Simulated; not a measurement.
Reading a saddle point

A first-order saddle point of C$_{3}$H$_{10}$AlF, singlet, PBE0-D4/def2-TZVP, with one imaginary mode of 249i cm⁻¹:

Al1  (0.190, 0.064, -0.118)
F2  (1.214, -1.523, 0.577)
C3  (-0.008, -0.192, -2.042)
C4  (1.015, 1.651, 0.666)
H5  (0.276, -1.556, 0.957)
C6  (-1.249, -0.837, 1.043)
H7  (0.917, 0.039, -2.579)
H8  (-0.781, 0.469, -2.450)
H9  (-0.293, -1.217, -2.300)
H10  (1.253, 1.514, 1.725)
H11  (1.940, 1.927, 0.151)
H12  (0.347, 2.516, 0.597)
H13  (-2.082, -1.032, 0.362)
H14  (-1.555, -0.068, 1.759)
H15  (-1.185, -1.755, 1.653)
(Å)

Program: an electronic-structure code. Basis: def2-TZVPP and def2-QZVPP. Cores are frozen in the correlated methods. Extrapolation: Hartree–Fock as exp(−7.88 √X), correlation as X^−2.97.

(1) Which contacts change along the imaginary mode, and what lies on either side? (Judge from chemistry; the calculation decides.)

(2) Which side is lower, and how far does the saddle lie above each? (Judge from chemistry; the value comes from the calculation.)

The T1 diagnostic stays at or below 0.011.

Results:

(1) By the calculation: The step is C₂H₆AlF ([CH3][Al]([CH3])[F]) + CH₄ → C₃H₉Al ([CH3][Al]([CH3])[CH3]) + HF (still joined by a long Al–F bond), with the molecules in contact on both sides. Shortening one way: Al1–C6, F2–H5; lengthening the same way: Al1–F2, H5–C6.
```json
{"pair": "Al1–C6", "one side (Å)": "2.96", "saddle (Å)": "2.06", "other side (Å)": "1.99"}
{"pair": "F2–H5", "one side (Å)": "2.52", "saddle (Å)": "1.01", "other side (Å)": "0.94"}
{"pair": "Al1–F2", "one side (Å)": "1.66", "saddle (Å)": "2.01", "other side (Å)": "2.17"}
{"pair": "H5–C6", "one side (Å)": "1.09", "saddle (Å)": "1.69", "other side (Å)": "2.28"}
```

(2) Computed: The side with Al1–F2, H5–C6 short is lower by 1.896 eV; the saddle lies 2.016 eV above it and 0.120 eV above the other (CCSD(T) at an estimated basis limit (MP2 extrapolated from triple and quadruple zeta, plus CCSD(T) − MP2 in triple zeta); electronic energies).

Labels in which every atom is bracketed show which atoms are joined, not bond orders.

For scale, one of the runs: CCSD(T)/def2-TZVPP, 306 basis functions, launched by `dft run in.yaml --threads 8 --pin off --events-out ev --progress --plain --max-ram 19148MiB`. The run took 3.5 min on 8 CPU threads of an Arm Neoverse V1 (shared host), with 11 GiB of host memory at its peak.
